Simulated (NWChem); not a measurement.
System: GaH4OF; SMILES of its parts O.[F][GaH2]

```xyz
7

Ga     0.2966    -0.4750     0.0065
H      0.8224    -0.9421     1.4081
H      0.8629    -0.7576    -1.4373
F     -1.4800    -0.0883    -0.0026
O      0.3194     1.6941     0.0717
H     -0.6641     1.6103     0.0779
H      0.5498     2.0563    -0.8010
```
Atoms are numbered in this order, from 1.

Computed with NWChem. Pople sets run with spherical d functions. All runs use the structure optimised with B3LYP/6-31G* (spherical d). LC-ωPBE (HJS hole) with 6-31G*; x = 1 − exp(−ω/0.25 bohr⁻¹) is a scale chosen for this fit.

```csv
row,x,−ε(HOMO) (eV)
ω = 0.15,0.451,8.89
ω = 0.35,0.753,10.70
ω = 0.50,0.865,withheld
ω = 0.60,0.909,11.79
ω = 0.80,0.959,12.16
```

### Question
Fit a straight line of the last column on the one before it, predict the withheld value, and compare with the run.

### Answer

1. Means of the 4 shown rows: x = 0.7680, y = 10.885. Slope Σ(x − x̄)(y − ȳ)/Σ(x − x̄)² = 1.006/0.1571 = 6.407; intercept 5.964.
2. The shown rows scatter about the line by 0.054 (root mean square); the largest residual is -0.09, at ω = 0.35.
3. At x = 0.865 (ω = 0.50; inside the shown range) the line gives 11.51.
4. The run gives 11.47, -0.04 from the line, 0.7 times the scatter.
